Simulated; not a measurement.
Coupled-cluster diagnostics for [Co(CNH)6]2+ (C₆H₆CoN₆²⁺).

Geometry of the doublet (r2SCAN-D4/def2-SVP):

```xyz
19

Co    0.0017    0.0002    0.0003
C     0.3297   -0.2061    1.8436
N     0.5332   -0.3328    2.9804
H     0.7107   -0.4433    3.9728
C    -0.3251    0.2052   -1.8434
N    -0.5261    0.3307   -2.9808
H    -0.7015    0.4407   -3.9736
C    -1.7479    0.5875    0.3768
N    -2.8270    0.9500    0.6092
H    -3.7689    1.2666    0.8123
C     1.7511   -0.5883   -0.3758
N     2.8300   -0.9515   -0.6075
H     3.7720   -1.2685   -0.8098
C    -0.7163   -2.0659   -0.1046
N    -1.1012   -3.1623   -0.1629
H    -1.4362   -4.1190   -0.2136
C     0.7155    2.0657    0.1045
N     1.0895    3.1659    0.1614
H     1.4166    4.1253    0.2108
```

Correlated methods freeze 17 core orbitals; core or outer-core shells of Co are correlated, in sets that lack core-valence functions.

Geometry of the charge 2 quartet (r2SCAN-D4/def2-SVP):

Cartesian coordinates in Å:
```
Co 0.001 0.000 0.000
C -1.160 1.798 0.124
N -1.786 2.776 0.195
H -2.332 3.629 0.257
C 1.161 -1.799 -0.123
N 1.786 -2.776 -0.194
H 2.331 -3.630 -0.256
C 0.479 0.270 2.073
N 0.731 0.418 3.198
H 0.952 0.547 4.180
C -0.478 -0.270 -2.072
N -0.731 -0.419 -3.197
H -0.953 -0.549 -4.179
C 1.653 1.213 -0.629
N 2.544 1.873 -0.975
H 3.324 2.450 -1.276
C -1.652 -1.212 0.629
N -2.545 -1.872 0.973
H -3.325 -2.447 1.274
```

Problem. Estimate the CCSD(T) correlation energy, the shares of MP2 and (T), T1 and the reference's ⟨S²⟩ for: charge 2, doublet, own geometry in def2-SVP; charge 2, quartet, own geometry in def2-SVP; and the rough time on 2 threads of AMD EPYC 7R13 on a shared host and a share (18 GiB) of an NVIDIA H100 80GB HBM3.

Solution. 
| state | basis | correlation (eV) | MP2 share (%) | (T) share (%) | T1 | ⟨S²⟩ (pure) | wall time |
| --- | --- | --- | --- | --- | --- | --- | --- |
| charge 2, doublet, own geometry | def2-SVP | -61.683 | 93.2 | 4.6 | 0.034 | 0.76 (0.75) | 29 s |
| charge 2, quartet, own geometry | def2-SVP | -58.361 | 93.2 | 4.1 | 0.022 | 3.77 (3.75) | 21 s |
Customary marks for T1 are 0.02 (closed shells), 0.045 (open shells) and about 0.05 (3d metals). T1 exceeds 0.02 in 2 of 2 rows and 0.045 in 0; the higher it lies, the less the single-reference result can be trusted.
